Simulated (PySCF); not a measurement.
These compounds are isomers of formula C$_{5}$H$_{5}$NO.

A. SMILES Oc1cccnc1
B. `N#CC/C=C/C=O`
C. `C=Nc1ccoc1`
D. SMILES C=CO/C=C/C#N
E. `CO[C@H]1C=C1C#N`
F. `N#C[C@@H]1C=COC1`

Spectrum 1. ¹³C{¹H} NMR (computed): δ 159.3 (C), 147.5 (CH), 140.5 (CH), 129.1 (CH), 126.7 (CH).

Spectrum 2. ¹³C{¹H} NMR (computed): δ 153.1 (CH2), 148.3 (C), 148.2 (CH), 130.3 (CH), 118.8 (CH).

Spectrum 3. ¹³C{¹H} NMR (computed): δ 158.5 (CH), 125.1 (C), 101.5 (CH), 76.5 (CH2), 33.7 (CH).

Spectrum 4. ¹³C{¹H} NMR (computed): δ 140.1 (CH), 122.1 (C), 115.5 (C), 60.2 (CH), 58.6 (CH3).

Spectrum 5. ¹³C{¹H} NMR (computed): δ 195.9 (CH), 153.2 (CH), 144.2 (CH), 119.3 (C), 23.6 (CH2).

Spectrum 6. ¹³C{¹H} NMR (computed): δ 169.8 (CH), 156.7 (CH), 120.7 (C), 102.2 (CH2), 84.8 (CH).

[PySCF: geometry: GFN2-xTB; PBE0/pcSseg-1 with gauge-including orbitals; spin–spin couplings from B3LYP/pcJ-1 (spin–dipole term left out of most H,H and C,H couplings); a single conformation; fast rotation and ring inversion assumed for equivalent nuclei; in vacuum; non-relativistic]

Shifts are taken against calculated references (same method and geometry level): TMS for ¹³C. Shifts are as computed. Against solution values, carbons near 30 ppm lie about +3 ppm off and those near 130 ppm about +5 ppm. Of 1211 compounds with measured shifts, 218 miss one by over three times the rms of a fit or turn the order of signals round; such compounds aren't used in these exercises.

Task: Match each spectrum to its structure.

Result: 1–A, 2–C, 3–F, 4–E, 5–B, 6–D.

- Spectrum 1 (A): 5 ¹³C signals; δC 159.3 is an aromatic carbon bearing oxygen; δC 147.5 is an aromatic CH next to a ring nitrogen.
- Spectrum 2 (C): 5 ¹³C signals; δC 148.3 is an aromatic carbon bearing nitrogen; δC 153.1 is a C=N carbon.
- Spectrum 3 (F): 5 ¹³C signals; δC 158.5 is an alkene carbon bearing oxygen; δC 125.1 is a nitrile carbon.
- Spectrum 4 (E): 5 ¹³C signals; δC 140.1 is an alkene CH; δC 122.1 is a fully substituted alkene carbon.
- Spectrum 5 (B): 5 ¹³C signals; δC 195.9 is an aldehyde carbonyl carbon; δC 153.2 is a β carbon of a C=C–C=O unit.
- Spectrum 6 (D): 5 ¹³C signals; δC 169.8 is an alkene carbon bearing oxygen; δC 156.7 is an alkene carbon bearing oxygen.

Wall times with 12 atoms in the input: PBE0/pcSseg-1 NMR shielding (6 runs), 10 to 23 s each; B3LYP/pcJ-1 indirect spin-spin coupling (4 runs), 24 to 58 s each. They ran on one thread of Arm Neoverse V2 or Intel Xeon Platinum 8581C (where recorded). This isn't a like-for-like benchmark. Some hosts were shared with other jobs.
